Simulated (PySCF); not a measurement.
Someone meant to run CAMB3LYP/6-31G run with PySCF on C4H5FO2 (SMILES C=C(F)C(=O)OC), singlet, at a GFN2-xTB geometry.

Here is a job for PySCF.
```python
from pyscf import gto, scf, dft

mol = gto.M(
    atom='''
C    -2.15014687   -0.55085453   -0.73440341
C    -1.07404008   -0.49982847    0.03576137
F    -1.02793564   -1.13924091    1.21755393
C     0.16204153    0.25253455   -0.32244262
O     0.28142013    0.87837169   -1.34564682
O     1.09786179    0.14632852    0.61587585
C     2.31646759    0.83011244    0.36603768
H    -2.14763970   -0.02623542   -1.67173638
H    -3.02673030   -1.10314185   -0.44715679
H     2.94229270    0.66177945    1.23824123
H     2.79381919    0.43491816   -0.53299557
H     2.12949060    1.89646219    0.22411180
''',
    basis='6-31g',
    verbose=4,
)

mf = dft.RKS(mol)
mf.xc = 'camb3lyp'
mf.omega = 0.6236
mf.kernel()
```

Output, abridged:

```
PySCF version 2.14.0

[INPUT] verbose = 4
[INPUT] num. atoms = 12
[INPUT] num. electrons = 54
[INPUT] charge = 0
[INPUT] spin (= nelec alpha-beta = 2S) = 0
[INPUT] symmetry False subgroup None
[INPUT] Mole.unit = angstrom
[INPUT] Symbol           X                Y                Z      unit          X                Y                Z       unit  Magmom
[INPUT]  1 C     -2.150146870000  -0.550854530000  -0.734403410000 AA   -4.063188711891  -1.040964196176  -1.387821309847 Bohr   0.0
[INPUT]  2 C     -1.074040080000  -0.499828470000   0.035761370000 AA   -2.029641598006  -0.944538917560   0.067579195139 Bohr   0.0
[INPUT]  3 F     -1.027935640000  -1.139240910000   1.217553930000 AA   -1.942516833280  -2.152853309800   2.300843469588 Bohr   0.0
[INPUT]  4 C      0.162041530000   0.252534550000  -0.322442620000 AA    0.306214112505   0.477221136490  -0.609328242687 Bohr   0.0
[INPUT]  5 O      0.281420130000   0.878371690000  -1.345646820000 AA    0.531806971639   1.659881929671  -2.542903950192 Bohr   0.0
[INPUT]  6 O      1.097861790000   0.146328520000   0.615875850000 AA    2.074658105725   0.276520827013   1.163836683234 Bohr   0.0
[INPUT]  7 C      2.316467590000   0.830112440000   0.366037680000 AA    4.377489321531   1.568685164194   0.691710966471 Bohr   0.0
[INPUT]  8 H     -2.147639700000  -0.026235420000  -1.671736380000 AA   -4.058450847243  -0.049577758563  -3.159123910672 Bohr   0.0
[INPUT]  9 H     -3.026730300000  -1.103141850000  -0.447156790000 AA   -5.719691319923  -2.084635973046  -0.845003867840 Bohr   0.0
[INPUT] 10 H      2.942292700000   0.661779450000   1.238241230000 AA    5.560127381307   1.250581915365   2.339936800845 Bohr   0.0
[INPUT] 11 H      2.793819190000   0.434918160000  -0.532995570000 AA    5.279553110654   0.821876209000  -1.007215652906 Bohr   0.0
[INPUT] 12 H      2.129490600000   1.896462190000   0.224111800000 AA    4.024154018836   3.583794144693   0.423509923283 Bohr   0.0

nuclear repulsion = 302.691452549841
number of shells = 45
number of NR pGTOs = 174
number of NR cGTOs = 73
basis = 6-31g
ecp = {}

******** <class 'pyscf.dft.rks.RKS'> ********
method = RKS
initial guess = minao
damping factor = 0
level_shift factor = 0
DIIS = <class 'pyscf.scf.diis.CDIIS'>
diis_start_cycle = 1
diis_space = 8
diis_damp = 0
SCF conv_tol = 1e-09
SCF conv_tol_grad = None
SCF max_cycles = 50
direct_scf = True
direct_scf_tol = 1e-13
XC library pyscf.dft.libxc version 7.1.2
    S. Lehtola, C. Steigemann, M. J. T. Oliveira, and M. A. L. Marques,  SoftwareX 7, 1–5 (2018)
XC functionals = camb3lyp
    T. Yanai, D. P. Tew, and N. C. Handy,  Chem. Phys. Lett. 393, 51 (2004)
radial grids:
    Treutler-Ahlrichs [JCP 102, 346 (1995); DOI:10.1063/1.469408] (M4) radial grids

becke partition: Becke, JCP 88, 2547 (1988); DOI:10.1063/1.454033
pruning grids: <function nwchem_prune>
grids dens level: 3
symmetrized grids: False
atomic radii adjust function: <function treutler_atomic_radii_adjust>
small_rho_cutoff = 0
Set gradient conv threshold to 3.16228e-05
Initial guess from minao.
tot grids = 147944
init E= -406.639980678948
  HOMO = -0.301007325387365  LUMO = -0.0781221287380318  gap/eV = 6.06502
cycle= 1 E= -405.11844477878  delta_E= 1.52  |g|= 1.01  |ddm|= 3.49
  HOMO = -0.257502403891583  LUMO = -0.0184255214139806  gap/eV = 6.50561
cycle= 2 E= -404.957241326025  delta_E= 0.161  |g|= 1.44  |ddm|= 2.34
  HOMO = -0.3558942501842  LUMO = -0.00578816439077467  gap/eV = 9.52687
cycle= 3 E= -405.335940766003  delta_E= -0.379  |g|= 0.167  |ddm|=  1.4
  HOMO = -0.357403546010884  LUMO = -0.00109279151729025  gap/eV = 9.69571
cycle= 4 E= -405.340457565198  delta_E= -0.00452  |g|= 0.0712  |ddm|= 0.183
  HOMO = -0.358840374258758  LUMO = 0.000933037471437803  gap/eV = 9.78993
cycle= 5 E= -405.34141309529  delta_E= -0.000956  |g|= 0.00701  |ddm|= 0.0614
  HOMO = -0.357457837562605  LUMO = 0.00165184666526175  gap/eV = 9.77187
cycle= 6 E= -405.341429435317  delta_E= -1.63e-05  |g|= 0.00303  |ddm|= 0.0161
  HOMO = -0.357895774203402  LUMO = 0.00139248746941512  gap/eV = 9.77673
cycle= 7 E= -405.341432459618  delta_E= -3.02e-06  |g|= 0.000835  |ddm|= 0.00541
  HOMO = -0.357933267832696  LUMO = 0.00138208125168493  gap/eV = 9.77747
cycle= 8 E= -405.341432693058  delta_E= -2.33e-07  |g|= 0.000467  |ddm|= 0.00171
  HOMO = -0.357903162096002  LUMO = 0.00140544766920003  gap/eV = 9.77729
cycle= 9 E= -405.341432755349  delta_E= -6.23e-08  |g|= 0.000108  |ddm|= 0.000796
  HOMO = -0.357895915699813  LUMO = 0.00141545930582199  gap/eV = 9.77736
cycle= 10 E= -405.341432758547  delta_E= -3.2e-09  |g|= 2.88e-05  |ddm|= 0.000199
  HOMO = -0.357900030878378  LUMO = 0.00141144213793165  gap/eV = 9.77736
cycle= 11 E= -405.341432758783  delta_E= -2.36e-10  |g|= 1.01e-05  |ddm|= 5.64e-05
  HOMO = -0.357899731864783  LUMO = 0.00141144411114302  gap/eV = 9.77736
Extra cycle  E= -405.341432758789  delta_E= -6.14e-12  |g|= 1.12e-05  |ddm|= 2.08e-05
converged SCF energy = -405.341432758789
```

### Question
What went wrong, and how is it mended?

### Answer
Omega was given in inverse ångström, but PySCF reads inverse bohr. The run ends without an error, but with the wrong result: -405.34143 Eh against -405.40882 Eh for the correct input (42.29 kcal/mol). Mend: drop the line or give bohr^-1.
```diff
 mf.xc = 'camb3lyp'
-mf.omega = 0.6236
 mf.kernel()
```
